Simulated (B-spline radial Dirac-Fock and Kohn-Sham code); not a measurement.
**Core and valence levels of Cm**

System: the free curium atom, configuration [Rn] 5f7 7s2 7p1 (not the ground configuration); nuclear rms radius 5.8153 fm (A = 247).

Level of theory: multi-electron Dirac-Fock with separately optimised hole states, Breit and Lamb-shift corrections added in first order; a radial atomic solver. Electron correlation is not included. Energies are counted from the vacuum level.

All terms are in eV, carry their sign (relaxation lowers the binding energy) and add up to the binding energy; ⟨r⟩ is the mean radius of the orbital in the initial state.

```
subshell  −ε (Koopmans)  relaxation    Gaunt  retardation  self-energy  vacuum polarisation  binding energy  ⟨r⟩ (bohr)
      1s       129208.0     -110.94  -617.45        60.02      -406.75               108.30        128241.1       0.013
      2s        24732.4      -67.35   -76.78         6.07       -68.49                17.71         24543.6       0.053
   2p1/2        23859.5      -73.51  -129.00        11.86        -7.47                 2.43         23663.8       0.043
   2p3/2        19115.2      -66.54   -79.82        19.48        -6.35                -0.52         18981.4       0.053
      3s         6422.7      -39.45   -15.47         1.25       -16.10                 4.17          6357.1       0.138
   3p1/2         6025.1      -41.17   -25.87         1.92        -2.17                 0.63          5958.5       0.129
   3p3/2         4909.2      -37.32   -15.49         3.99        -1.70                -0.16          4858.5       0.148
   3d3/2         4289.5      -41.21   -11.52         1.15         1.00                -0.19          4238.7       0.128
   3d5/2         4070.3      -39.98    -8.10         1.25         0.45                -0.17          4023.7       0.134
      4s         1729.7      -19.88    -3.62         0.29        -4.34                 1.13          1703.3       0.298
   4p1/2         1546.8      -20.11    -6.16         0.43        -0.49                 0.16          1520.6       0.296
   4p3/2         1246.0      -18.08    -3.30         0.97        -0.38                -0.06          1225.1       0.332
   4d3/2          956.0      -18.46    -1.93         0.16         0.31                -0.06           936.0       0.328
   4d5/2          901.1      -17.87    -1.10         0.19         0.18                -0.06           882.5       0.338
   4f5/2          518.7      -18.90     0.04        -0.11         0.29                -0.05           500.0       0.324
   4f7/2          504.1      -18.58     0.42        -0.10         0.23                -0.05           486.0       0.330
      5s          412.1       -9.30    -0.80         0.06        -1.09                 0.29           401.2       0.618
   5p1/2          336.4       -8.99    -1.34         0.08        -0.08                 0.03           326.1       0.640
   5p3/2          262.1       -7.85    -0.63         0.21        -0.05                -0.02           253.7       0.716
   5d3/2          148.1       -6.99    -0.22         0.01         0.10                -0.02           141.0       0.793
   5d5/2          136.7       -6.66    -0.05         0.02         0.07                -0.02           130.1       0.821
      5f          16.57       -4.10     0.15        -0.03         0.06                -0.01           12.64       1.211
      6s          70.05       -2.88    -0.13         0.01        -0.21                 0.06           66.88       1.364
   6p1/2          45.09       -2.65    -0.20         0.01         0.00                 0.00           42.25       1.505
   6p3/2          31.89       -2.07    -0.07         0.03         0.01                -0.01           29.78       1.746
      7s           7.55       -0.37    -0.01         0.00        -0.02                 0.01            7.16       3.841
      7p           3.76       -0.10    -0.01         0.00         0.01                 0.00            3.66       5.770
```

For the deepest level, K (1s), the Breit terms make up -0.435 % of the binding energy, QED -0.233 % and orbital relaxation -0.087 %.

Spin-orbit splittings: 2p 4682.4 eV, 3p 1100.0 eV, 3d 215.0 eV, 4p 295.5 eV, 4d 53.53 eV, 4f 13.97 eV, 5p 72.36 eV, 5d 10.93 eV.

Values without a named source are computed, but for edge energies of neutral atoms, which are taken from tables.
